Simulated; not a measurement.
Results of a calculation; reference values are marked as such.
All-electron atom: Bk in [Rn] 5f9 7s2.

Level of theory: scalar-relativistic Kohn-Sham, PBE, spin-polarised, spherical densities, finite nucleus; open shells are filled with parallel spins first (spin-orbit coupling, left out, can overturn this in heavy ions); Fermi nuclear charge, rms radius 5.82 fm (estimated from 0.836 A^(1/3) + 0.57 fm) (a radial shooting solver on a logarithmic mesh with Libxc functionals).

Energy parts (eV):
| part | energy |
|---|---|
| total | -872077.16 |
| kinetic | 1048753.28 |
| electron-nucleus | -2228961.63 |
| Hartree | 322280.28 |
| exchange-correlation | -14149.09 |

Orbitals (lengths in bohr, moments of r in powers of bohr; r(max) is where P^2 peaks):
orbital	occ.	eigenvalue (eV)	r(max)
1s down	1	-132057.9	0.007360
1s up	1	-132057.9	0.007360
2s up	1	-25206.70	0.04444
2s down	1	-25206.68	0.04444
2p up	3	-20540.29	0.03857
2p down	3	-20540.28	0.03857
3s up	1	-6471.393	0.1262
3s down	1	-6470.797	0.1262
3p up	3	-5191.654	0.1303
3p down	3	-5191.023	0.1303
3d up	5	-4167.900	0.1068
3d down	5	-4167.406	0.1068
4s up	1	-1698.267	0.2803
4s down	1	-1697.888	0.2803
4p up	3	-1280.944	0.3021
4p down	3	-1280.632	0.3021
4d up	5	-891.3810	0.3047
4d down	5	-891.0330	0.3047
4f up	7	-490.0552	0.2619
4f down	7	-489.4901	0.2620
5s up	1	-385.3181	0.5746
5s down	1	-383.4740	0.5740
5p up	3	-253.2709	0.6413
5p down	3	-250.8774	0.6403
5d up	5	-122.5258	0.7182
5d down	5	-119.6678	0.7164
6s up	1	-55.3710	1.211
6s down	1	-52.7062	1.214
6p up	3	-24.5559	1.466
6p down	3	-22.6539	1.479
5f up	7	-4.7215	0.8974
7s up	1	-4.0492	3.299
7s down	1	-3.7903	3.400
5f down	2	-1.9879	0.8968

The highest occupied level is 5f down at -1.988 eV. The electron density at the nucleus is 1.055e+07 e/bohr^3 (large components only). The spin density at the nucleus is 2.69 e/bohr^3 (1s 0.07, 2s -2.38, 3s -18.33, 4s 17.56, 5s -66.54, 6s 54.95, 7s 17.37). For comparison, the ionisation energy in NIST's Atomic Spectra Database is 6.198 eV (measured). In exact Kohn-Sham theory the highest level is minus the ionisation energy, but local and semilocal functionals leave it too shallow, through self-interaction and a potential that decays too fast; potentials with the right tail come closer.

Cost: the run behind this took 0.27 s (wall time) on one thread (processor not recorded).
